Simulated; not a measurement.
Species: neutral moscovium. Configuration: [Rn] 5f14 6d10 7s2 7p3 (a chosen configuration; the ground configuration is not known). All-electron calculation, Dirac Kohn-Sham, LDA (Slater exchange, Perdew-Wang correlation), spin-unpolarised, spherical densities, finite nucleus; open shells are shared between the two j in proportion to 2j + 1; Fermi nuclear charge, rms radius 6.1 fm. Program: a radial shooting solver on a logarithmic mesh with Libxc functionals.

Unscreened Slater integrals over Kohn-Sham orbitals (hartree). Large and small components are both included.

integral,value
"F0(7p3/2,7p3/2)",0.25199
"F2(7p3/2,7p3/2)",0.13352
"F0(7p3/2,7p1/2)",0.29013
"G2(7p3/2,7p1/2)",0.12201
"F0(7p3/2,7s1/2)",0.30372
"G1(7p3/2,7s1/2)",0.11626
"F0(7p3/2,6d5/2)",0.31641
"F2(7p3/2,6d5/2)",0.095555
"G1(7p3/2,6d5/2)",0.037636
"G3(7p3/2,6d5/2)",0.030512
"F0(7p1/2,7p1/2)",0.36136
"F0(7p1/2,7s1/2)",0.39267
"G1(7p1/2,7s1/2)",0.26059
"F0(7p1/2,6d5/2)",0.42738
"G3(7p1/2,6d5/2)",0.097276
"F0(7s1/2,7s1/2)",0.43560
"F0(7s1/2,6d5/2)",0.48937
"G2(7s1/2,6d5/2)",0.17404
"F0(6d5/2,6d5/2)",0.59320
"F2(6d5/2,6d5/2)",0.31667
"F4(6d5/2,6d5/2)",0.21341

The run behind this took 0.25 s of wall time on one thread (processor not recorded).
